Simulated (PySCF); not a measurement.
Fill in the blanks.

[WH(CO)5]-, C5HO5W (charge -1 and singlet state).
SMILES: `[H][W-](<-[C-]#[O+])(<-[C-]#[O+])(<-[C-]#[O+])(<-[C-]#[O+])<-[C-]#[O+]`

```csv
property,level,value
"rotational constants A, B, C",PBE0-D3(BJ)/def2-SVP,"0.790, 0.787, 0.595 GHz"
HOMO energy,PBE0/def2-SVPD,-2.16 eV
LUMO energy,PBE0/def2-SVPD,?
lowest singlet excitation,TDDFT PBE0/def2-SVPD,"3.22 eV (385 nm, f = 0.000)"
strongest line among the 10 lowest singlet transitions,TDDFT PBE0/def2-SVPD,"S4 at 3.48 eV (357 nm, f = 0.006)"
lowest triplet excitation (Tamm–Dancoff),TDA PBE0/def2-SVPD,?
static isotropic polarisability,PBE0/def2-SVPD,144.4 au
13C chemical shifts (computed TMS as zero) by class,GIAO B3LYP/pcSseg-1 (def2-TZVP on W),?
1H chemical shifts (computed TMS as zero) by class,GIAO B3LYP/pcSseg-1 (def2-TZVP on W),-3.41 (1 H) ppm
```

The electronic properties come from PySCF, for the isolated species, density fitting. Isolated species at its PBE0-D3(BJ)/def2-SVP geometry, gas phase. Atoms past krypton carry effective core potentials; spin–orbit coupling is left out. The geometry's basis has no diffuse functions, a weakness for an anion. Atoms bound to W lack the heavy atom's spin–orbit term in their shielding, so their NMR values are less reliable. NMR classes are plain means over equivalent atoms (diastereotopic ones count apart unless rotation or inversion swaps them), as if these changed places fast; in this geometry the members of some classes differ. No diffuse functions stand in pcSseg-1 (def2-TZVP on W), which bears on an anion's orbital energies.

(1) Give the 13C chemical shifts (computed TMS as zero) by class.

(2) Give the LUMO energy.

(3) Give the lowest triplet excitation (Tamm–Dancoff).

## Answers

(1) 229.7 (1 C), 227.7 (4 C) ppm.

(2) 2.57 eV.

(3) 3.05 eV.

In wavenumbers S1 is 26000 cm⁻¹ (1 eV = 8065.54 cm⁻¹). The vertical singlet–triplet gap S1 − T1 is 0.17 eV (TDDFT singlet less Tamm–Dancoff triplet). 1 of the 10 computed singlets lies in the visible range (750 to 380 nm, 1.65 to 3.26 eV), with an oscillator strength of 0.000. The principal polarisabilities are 125.2, 153.8 and 154.3 au; their mean is the isotropic value. The polarisability is 21.40 Å³ as a volume (1 au = 0.148185 Å³). With B = h/(8π²I), that is 505.379 GHz u Å² over I, the principal moments of inertia are 639.7, 642.6 and 849.5 u Å² (most abundant isotopes).

For the TDDFT job (PBE0/def2-SVPD), on an Arm Neoverse V1 with one thread (shared host), this took 95 s of wall time (with the writing of density and orbital grids) and 1.1 GiB of memory at its peak.
